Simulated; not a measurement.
Two members of one family (Series CuX(CO)), computed with an electronic-structure code in the gas phase. The two geometries come from different levels. Binding counts from free atoms in the multiplicity of their measured ground term, without zero-point energy. Names give formal oxidation states. A dash marks a value that wasn't run or was left out as unsound. The structures are stationary points that may keep the symmetry of their start. Remarks come from the PBE and PBE0 runs and from stability tests at other levels; not every state was tested. A HOMO above zero means that the electron is unbound at that level and held by the basis, or that self-interaction error raises the level; the energy of removing that electron tells which.

First: Cu(CO)(OH) (singlet, charge 0, PBE0-D4/def2-TZVP geometry).

```xyz
5

Cu   -0.1206   -0.0002    0.1489
C     1.0979    1.1290   -0.4848
O     1.8744    1.8327   -0.9001
O    -1.3477   -1.0647    0.8421
H    -1.5041   -1.8967    0.3939
```

| level | HOMO (eV) | LUMO (eV) | gap (eV) | vertical EA (eV) | binding per atom (eV) |
| --- | --- | --- | --- | --- | --- |
| PBE-D4/def2-SVP | -5.30 | -2.75 | 2.54 | – | 4.48 |
| BLYP-D4/def2-TZVP | -5.75 | -2.97 | 2.78 | – | 4.25 |
| r2SCAN-D4/def2-TZVP | -6.07 | -2.92 | 3.15 | – | 4.23 |
| r2SCAN-D4/def2-TZVPD | -6.18 | -3.00 | 3.18 | 0.17 | 4.24 |
| PBE0-D4/def2-TZVPD | -7.22 | -2.27 | 4.94 | 0.19 | 4.09 |

Metal–donor distances: 1 × C 1.78 Å, 1 × O 1.77 Å. Remarks: HOMO above zero (-1 doublet).

Second: Cu(CO)(CN) (singlet, charge 0, PBE0-D4/def2-SVP geometry).

```xyz
5

Cu   -0.0157   -0.0140    0.0121
C    -1.4093   -1.2053   -0.1553
O    -2.2616   -1.9334   -0.2722
C     1.4019    1.1998    0.1616
N     2.2847    1.9530    0.2538
```

Q: Estimate the same table for the second.

A: 
```tsv
level	HOMO (eV)	LUMO (eV)	gap (eV)	vertical EA (eV)	binding per atom (eV)
PBE-D4/def2-SVP	-6.83	-3.82	3.02	–	5.42
BLYP-D4/def2-TZVP	-7.11	-3.90	3.21	–	5.11
r2SCAN-D4/def2-TZVP	-7.38	-3.86	3.52	–	5.00
r2SCAN-D4/def2-TZVPD	-7.40	-3.90	3.50	1.09	5.00
PBE0-D4/def2-TZVPD	-8.59	-3.13	5.46	1.05	4.94
```

Metal–donor distances: 2 × C 1.84 to 1.87 Å. Remarks: HOMO above zero (-1 doublet).

Run times: 22 timed runs behind this (inputs of 5 atoms) needed 0.6 to 43 s of wall time each (median 3.7 s), on 4 threads of AMD EPYC 7B13 or Intel Xeon at 2.5 GHz. For example: PBE-D4/def2-SVP single point (2 runs), 0.6 to 0.96 s each; BLYP-D4/def2-TZVP single point (2 runs), 1.2 to 2 s each; PBE0-D4/def2-SVP relaxation, 5 s; r2SCAN-D4/def2-TZVP single point (6 runs), 1.9 to 35 s each; r2SCAN-D4/def2-TZVPD single point (4 runs), 2.4 to 43 s each; PBE0-D4/def2-TZVP relaxation, 23 s. Launch command: `dft run in.yaml --threads 4 --pin off --events-out ev --progress --plain --max-ram 3916MiB`. This isn't a like-for-like benchmark. The hosts were shared, and the program was a development build.
